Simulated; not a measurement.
Basis sets compared for W(NMe)Cl4 (CH₃Cl₄NW). The state is a singlet with charge 0. Geometry PBE-D4/def2-SVP. The program on 4 threads of Arm Neoverse V1 on a shared host; times are rough, and most runs start from earlier orbitals.

```
atom   x (Å)   y (Å)   z (Å)
  W1  -0.375  -0.894   0.922
  N2   0.119   0.255  -0.261
  C3   0.508   1.200  -1.237
  H4  -0.116   1.085  -2.151
  H5   0.378   2.232  -0.845
  H6   1.574   1.053  -1.512
 Cl7   1.261  -0.673   2.571
 Cl8   0.729  -2.834   0.245
 Cl9  -2.306  -1.792  -0.030
Cl10  -1.773   0.369   2.298
```

In the def2 sets W takes a core potential; there is no spin–orbit coupling. LC-ωPBE has ω = 0.4 bohr⁻¹. The restricted singlet is unstable towards broken spin symmetry in Hartree–Fock (as tested in another run); at PBE-D4/def2-SVP, PBE-D4/def2-TZVPD, PBE0-D4/def2-SVP, PBE0-D4/def2-TZVP and others this wasn't settled.

| level | functions | energy (Eh) | HOMO (eV) | LUMO (eV) | wall time |
| --- | --- | --- | --- | --- | --- |
| PBE-D4/def2-SVP | 147 | -2001.3381 | -7.00 | -4.81 | 2.6 s |
| PBE-D4/def2-TZVP | 268 | -2002.0957 | -7.09 | -4.88 | 5 s |
| PBE0-D4/def2-SVP | 147 | -2001.4182 | -8.38 | -4.30 | 3.9 s |
| PBE0-D4/def2-TZVP (with forces) | 268 | -2002.1718 | -8.43 | -4.30 | 14 s |
| LC-ωPBE/def2-TZVP | 268 | -2002.3134 | -11.16 | -2.31 | 7.5 s |

Problem. Estimate the rows for PBE-D4/def2-TZVPD, PBE0-D4/def2-TZVPD, LC-ωPBE/def2-TZVPD.

Solution. 
```
             level  functions  energy (Eh)  HOMO (eV)  LUMO (eV)  wall time
 PBE-D4/def2-TZVPD        328   -2002.0988      -7.14      -4.94      8.5 s
PBE0-D4/def2-TZVPD        328   -2002.1744      -8.44      -4.33       15 s
LC-ωPBE/def2-TZVPD        328   -2002.3167     -11.16      -2.33       12 s
```
